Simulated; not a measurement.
Task: These are the eigenvalues of the occupied orbitals of an atom or ion with whole-number occupations (eV). Method: non-relativistic Kohn-Sham, TPSS, spin-polarised, spherical densities, point nucleus; meta-GGA in the generalised Kohn-Sham scheme; computed with a radial shooting solver on a logarithmic mesh with Libxc functionals.

| orbital | eigenvalue |
|---|---|
| 1s up | -90018.72 |
| 1s down | -90017.55 |
| 2s up | -17576.69 |
| 2s down | -17576.23 |
| 2p up | -17057.80 |
| 2p down | -17056.87 |
| 3s up | -6194.324 |
| 3s down | -6193.666 |
| 3p up | -5953.463 |
| 3p down | -5952.494 |
| 3d up | -5514.955 |
| 3d down | -5513.905 |
| 4s up | -3044.306 |
| 4s down | -3038.872 |
| 4p up | -2935.303 |
| 4p down | -2929.995 |

Which element is it, and in what charge state? The configuration may be excited. Open shells, if any, are filled with parallel spins first.

Result: Z = 86, radon, charge +51: Rn51+ in [Ar] 3d10 4s2 4p5. The list shows which subshells hold electrons but not how many an open one holds; the 1s level, -3308.1 hartree, gives Z - s = 81.3 by -(Z - s)^2/2, which with screening narrows Z to a few neighbours, and the depths of the outer levels then fix element, charge and occupations together.

The calculation behind this needed 0.19 s on one thread (processor not recorded).
